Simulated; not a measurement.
Species: Ag+. Configuration: [Kr] 4d10.

All-electron calculation, scalar-relativistic Kohn-Sham, B86b exchange with PBE correlation, spin-unpolarised, spherical densities, finite nucleus; Fermi nuclear charge, rms radius 4.5454 fm. Program: a radial shooting solver on a logarithmic mesh with Libxc functionals.

Energy parts (eV):
part                       energy
total                 -144663.674
kinetic                150284.196
electron-nucleus      -349284.080
Hartree                 58406.284
exchange-correlation    -4070.075

Orbitals (lengths in bohr, moments of r in powers of bohr):
| orbital | occ. | eigenvalue (eV) | <r^4> |
|---|---|---|---|
| 1s | 2 | -25340.64 | 4.450e-06 |
| 2s | 2 | -3737.930 | 0.0007912 |
| 2p | 6 | -3353.678 | 0.0005674 |
| 3s | 2 | -691.9512 | 0.03698 |
| 3p | 6 | -565.7194 | 0.03959 |
| 3d | 10 | -366.6418 | 0.03802 |
| 4s | 2 | -103.3136 | 1.346 |
| 4p | 6 | -66.8571 | 2.108 |
| 4d | 10 | -15.6619 | 11.76 |

The highest occupied level is 4d at -15.662 eV. The electron density at the nucleus is 1.494e+05 e/bohr^3 (large components only). Summed over all electrons, <r^2> = 35.19 bohr^2, which gives a Langevin (diamagnetic) susceptibility term of -27.9 x 10^-6 cm^3/mol. The density falls to 0.001 e/bohr^3 at r = 3.59 bohr. For comparison, the ionisation energy in NIST's Atomic Spectra Database is 21.484 eV (measured). In exact Kohn-Sham theory the highest level is minus the ionisation energy, but local and semilocal functionals leave it too shallow, through self-interaction and a potential that decays too fast; potentials with the right tail come closer.

Timing: the run behind this needed 0.12 s of wall time on one thread (processor not recorded).
